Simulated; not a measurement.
Input and output for C$_{4}$H$_{12}$OSiZn (`[CH3][Zn][O][Si](C)(C)C`).

```yaml
crystal:
  periodic: [false, false, false]
  atoms:
    - {symbol: C, position_ang: [3.860170, 0.039587, 1.554443]}
    - {symbol: Zn, position_ang: [1.978104, 0.069888, 1.188727]}
    - {symbol: O, position_ang: [0.233819, 0.105943, 0.915021]}
    - {symbol: Si, position_ang: [-0.949839, 0.013371, -0.199503]}
    - {symbol: C, position_ang: [-0.226992, -0.273833, -1.908198]}
    - {symbol: C, position_ang: [-2.092258, -1.405712, 0.229546]}
    - {symbol: C, position_ang: [-1.920664, 1.613685, -0.206219]}
    - {symbol: H, position_ang: [4.351265, 0.907621, 1.110565]}
    - {symbol: H, position_ang: [4.041509, 0.054797, 2.630901]}
    - {symbol: H, position_ang: [4.316473, -0.862057, 1.141506]}
    - {symbol: H, position_ang: [0.345229, -1.205761, -1.944456]}
    - {symbol: H, position_ang: [-1.012940, -0.341118, -2.666079]}
    - {symbol: H, position_ang: [0.440369, 0.543234, -2.198569]}
    - {symbol: H, position_ang: [-2.920040, -1.480583, -0.481528]}
    - {symbol: H, position_ang: [-1.555720, -2.358436, 0.221197]}
    - {symbol: H, position_ang: [-2.517729, -1.271127, 1.227580]}
    - {symbol: H, position_ang: [-1.280599, 2.460570, -0.468479]}
    - {symbol: H, position_ang: [-2.347571, 1.811242, 0.780662]}
    - {symbol: H, position_ang: [-2.742577, 1.578689, -0.927117]}
basis:
  gaussian: {orbitals: pcseg-2}
hamiltonian: {xc: {name: wB97X}}
output: {forces: true}
```

```sh
$ dft run in.yaml --threads 2 --pin off --events-out ev --progress --plain --max-ram 32768MiB --backend cuda --devices 0, --max-vram 18GiB
```

Shortened log:

```
Functional definition: wB97X
2162 factors; their error is unknown
531 factors; integrals over basis functions are off by at most 1.0e-5 eV
mean field evaluation 1: about -62680.6584 eV, gradient 8.9e1 eV
mean field evaluation 2: about -62680.6279 eV, gradient 1.0e2 eV
mean field evaluation 4: about -62695.0983 eV, gradient 3.0e0 eV
mean field evaluation 8: about -62695.1156 eV, gradient 3.8e-1 eV
mean field evaluation 16: about -62695.2379 eV, gradient 9.0e-3 eV
mean field -62695.23791852 eV, -2304.0074971471 hartree, gradient 4.1e-5 eV, S^2 0.000000; 0 other end points of the search recorded, 0 dependent functions left out
reference -62695.23786027 eV, -2304.0074950065 hartree; 44, 44 occupied and 364, 364 virtual orbitals, 2162 factors
Total energy: -62695.23786027 eV, -2304.0074950065 hartree
Atom 0 at     3.860170     0.039587     1.554443 Å, force    -0.013795    -0.000256    -0.009044 eV/Å
Atom 1 at     1.978104     0.069888     1.188727 Å, force    -0.037150     0.005667     0.032667 eV/Å
Atom 2 at     0.233819     0.105943     0.915021 Å, force     0.125794    -0.009649    -0.033837 eV/Å
Atom 3 at    -0.949839     0.013371    -0.199503 Å, force    -0.084956     0.005655     0.014657 eV/Å
Atom 4 at    -0.226992    -0.273833    -1.908198 Å, force     0.025645    -0.007311    -0.039899 eV/Å
Atom 5 at    -2.092258    -1.405712     0.229546 Å, force    -0.027553    -0.032958     0.005519 eV/Å
Atom 6 at    -1.920664     1.613685    -0.206219 Å, force    -0.023717     0.036475    -0.004244 eV/Å
Atom 7 at     4.351265     0.907621     1.110565 Å, force    -0.010463    -0.065374     0.039227 eV/Å
Atom 8 at     4.041509     0.054797     2.630901 Å, force     0.008762    -0.001663    -0.076029 eV/Å
Atom 9 at     4.316473    -0.862057     1.141506 Å, force    -0.007156     0.067052     0.037195 eV/Å
Atom 10 at     0.345229    -1.205761    -1.944456 Å, force    -0.033972     0.055723    -0.003692 eV/Å
Atom 11 at    -1.012940    -0.341118    -2.666079 Å, force     0.052527     0.003970     0.045538 eV/Å
Atom 12 at     0.440369     0.543234    -2.198569 Å, force    -0.039432    -0.050520     0.011689 eV/Å
Atom 13 at    -2.920040    -1.480583    -0.481528 Å, force     0.048391     0.000049     0.045421 eV/Å
Atom 14 at    -1.555720    -2.358436     0.221197 Å, force    -0.038691     0.056130     0.002503 eV/Å
Atom 15 at    -2.517729    -1.271127     1.227580 Å, force     0.025715    -0.012316    -0.064554 eV/Å
Atom 16 at    -1.280599     2.460570    -0.468479 Å, force    -0.044685    -0.048462     0.016615 eV/Å
Atom 17 at    -2.347571     1.811242     0.780662 Å, force     0.026467    -0.009282    -0.064533 eV/Å
Atom 18 at    -2.742577     1.578689    -0.927117 Å, force     0.048272     0.007070     0.044802 eV/Å
Dipole moment:     0.324862    -0.012887     0.003421 e Å
```

Run time 8 s (2 threads of an AMD EPYC 7R13 on a shared host and a share of an NVIDIA H100 80 GB); peak host memory 1.1 GiB.
